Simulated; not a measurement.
Kinetic energies: the exact non-interacting value of the Kohn-Sham orbitals and orbital-free approximations, as 100 (|E| - |E exact|)/|E exact|, negative where the magnitude is too small. Species: Pd [Kr] 4d10; C4+ [He]; Ar [Ar]; Be2+ [He]; Mg [Ne] 3s2. Calculated with a radial shooting solver on a logarithmic mesh with Libxc functionals: non-relativistic Kohn-Sham, r2SCAN, spin-polarised, spherical densities, point nucleus; meta-GGA in the generalised Kohn-Sham scheme. Every spin shell is full or empty, so the densities are truly spherical. Functionals are evaluated on that one density, not self-consistently.

| functional | Pd | C4+ | Ar | Be2+ | Mg |
|---|---|---|---|---|---|
| exact (hartree) | 4938.13 | 32.3682 | 526.921 | 13.6193 | 199.691 |
| Thomas-Fermi | -5.41 | -8.89 | -7.02 | -9.31 | -7.88 |
| von Weizsacker | -57.27 | 0.00 | -41.53 | 0.00 | -33.70 |
| APBEK | +0.14 | +1.62 | +0.31 | +1.26 | +0.26 |
| revAPBEK | +0.33 | +2.51 | +0.65 | +2.14 | +0.68 |
| Perdew 92 | -0.66 | +2.24 | -0.51 | +1.83 | -0.50 |
| Pearson | -0.93 | -2.78 | -1.40 | -3.14 | -1.96 |
| LKT | +19.84 | +61.86 | +29.18 | +61.30 | +34.19 |
| DePristo-Kress | -0.07 | +2.32 | +0.11 | +1.85 | -0.08 |
| Ernzerhof | -0.37 | +6.00 | +0.04 | +5.48 | +0.25 |

Run times: 5 timed runs behind this needed 0.08 to 0.22 s of wall time each (median 0.14 s), on one thread (processor not recorded).
